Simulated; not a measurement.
The numbers below are computed, except where a source is named.
All-electron atom: U III in [Rn] 5f3 7d1 (not the ground configuration). Level of theory: scalar-relativistic Kohn-Sham, SCAN, spin-polarised, spherical densities, finite nucleus; open shells are filled with parallel spins first (spin-orbit coupling, left out, can overturn this in heavy ions); meta-GGA in the generalised Kohn-Sham scheme; Fermi nuclear charge, rms radius 5.8571 fm (a radial shooting solver on a logarithmic mesh with Libxc functionals).

Normalised radial functions P(r) = r R(r), r in bohr:

r	6s down
0.0005477	0.0438
0.0008994	0.0611
0.001477	0.0825
0.002445	0.1066
0.004015	0.1254
0.006593	0.1234
0.01083	0.0748
0.01792	-0.0416
0.02943	-0.1727
0.04833	-0.1416
0.07936	0.1538
0.1314	0.2063
0.2157	-0.3163
0.3542	-0.0214
0.5817	0.5315
0.9629	-0.5562
1.581	-0.9177
2.597	-0.2695
4.264	-0.0141
7.058	0.0000
11.59	0.0000
19.03	0.0000

6s down: eigenvalue -65.496 eV, 5 radial nodes at r = 0.0154, 0.0632, 0.163, 0.358, 0.781 bohr, <r> = 1.48 bohr, 90 % of the charge inside 2.11 bohr.

Empty levels of this run are not shown, since the potential may be unsettled where no density lies.

The calculation behind this took 0.33 s of wall time on one thread (processor not recorded).
